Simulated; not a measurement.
`O[CH2][SnH2][Cl]` + `NBCl` → `OCNBCl` + `[Cl][SnH3]`  (substitution at a C–Sn bond)

Isolated molecules relaxed with PBE0-D4/def2-TZVP; ΔE leaves out vibrations. CCSD(T)/CBS adds triple-zeta CCSD(T) − MP2 to the extrapolated MP2 energy (def2 sets, frozen cores). Elements past krypton have def2 core potentials. For Sn outer-core shells are correlated without core-valence functions, which leaves a few kJ/mol of doubt a bond. One conformer a species, not always the lowest.

```json
{"species": "`O[CH2][SnH2][Cl]`", "HF/def2-QZVPP energy (Eh)": "-788.58926"}
{"species": "`NBCl`", "HF/def2-QZVPP energy (Eh)": "-540.53395"}
{"species": "`OCNBCl`", "HF/def2-QZVPP energy (Eh)": "-654.46848"}
{"species": "`[Cl][SnH3]`", "HF/def2-QZVPP energy (Eh)": "-674.65150"}
```

Q: Work out ΔE.

A: ΔE = (-654.46848) + (-674.65150) − (-788.58926) − (-540.53395) = 0.00323 Eh = +0.09 eV. CCSD(T)/CBS gives +0.23 eV.

Largest T1 diagnostic among the species: 0.012.

In def2-TZVPP, CCSD(T) changes the Hartree–Fock value by +0.08 eV (the triples alone add +0.00 eV) and MP2 changes it by +0.13 eV.

Wall-clock times of runs on species here (5 to 10 atoms): PBE0-D4/def2-TZVPP single point (4 runs), 1.1 to 3.3 s each; CCSD(T)/def2-TZVPP single point (4 runs), 5.5 s to 2.4 min each. They ran on 2 to 4 threads of Arm Neoverse V1 or Arm Neoverse V2 (where recorded). Some hosts were shared with other jobs. The program was a development build.
